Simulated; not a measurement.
Species: Pr XXIII. Configuration: [Ar] 3d10 4s1 4p6 4d2 (not the ground configuration).

All-electron calculation, Dirac Kohn-Sham, OLYP, spin-unpolarised, spherical densities, point nucleus; open shells fill j = l - 1/2 first. Program: a radial shooting solver on a logarithmic mesh with Libxc functionals.

Energy parts (hartree):
| part | energy |
|---|---|
| total | -9031.1795 |
| kinetic | 9729.6189 |
| electron-nucleus | -21158.8686 |
| Hartree | 2594.4840 |
| exchange-correlation | -196.4139 |

Orbitals (lengths in bohr, moments of r in powers of bohr; r(max) is where P^2 peaks):
orbital,occ.,eigenvalue (hartree),<r^2>,<1/r>,r(max),<r>
1s1/2,2,-1558.937,0.0007897,64.69,0.01541,0.02409
2s1/2,2,-270.6027,0.01245,15.29,0.08738,0.1025
2p1/2,2,-257.1089,0.009116,15.27,0.06649,0.08599
2p3/2,4,-239.3702,0.01037,13.78,0.07183,0.09228
3s1/2,2,-75.93263,0.08329,5.575,0.2483,0.2699
3p1/2,2,-70.22813,0.07808,5.491,0.2350,0.2593
3p3/2,4,-66.64438,0.08519,5.119,0.2463,0.2712
3d3/2,4,-56.79219,0.06872,4.992,0.1968,0.2417
3d5/2,6,-56.01127,0.07070,4.898,0.2001,0.2454
4s1/2,1,-30.80828,0.3725,2.509,0.5560,0.5760
4p1/2,2,-28.54903,0.3820,2.435,0.5585,0.5814
4p3/2,4,-27.58598,0.4073,2.320,0.5785,0.6006
4d3/2,2,-23.83431,0.4206,2.186,0.5753,0.6068
4d5/2,0,-23.63674,0.4282,2.159,0.5810,0.6124

The highest occupied level is 4d3/2 at -648.56 eV. The density falls to 0.001 e/bohr^3 at r = 1.49 bohr. Summed over all electrons, <r^2> = 5.056 bohr^2, which gives a Langevin (diamagnetic) susceptibility term of -4 x 10^-6 cm^3/mol.

Cost: the calculation behind this took 0.14 s (wall time) on one thread (processor not recorded).
